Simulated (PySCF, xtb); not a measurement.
C5H6O2, SMILES CC(=O)[C@H]1C=CO1.

xtb with GFN2-xTB at its own geometry gives an orbital gap of 3.74 eV and a dipole moment of 2.44 D.

The structure is a stationary point at PBE0-D3(BJ)/def2-SVP. The structure was generated by enumeration; whether it is a known compound was not checked. Other conformers were not sampled.

Task: What does ωB97X/def2-TZVP run with PySCF give? (The exact figures need the calculation; the answer reports its results.)

Result: gap 10.89 eV (levels -9.42 and 1.47 eV), dipole 2.58 D.
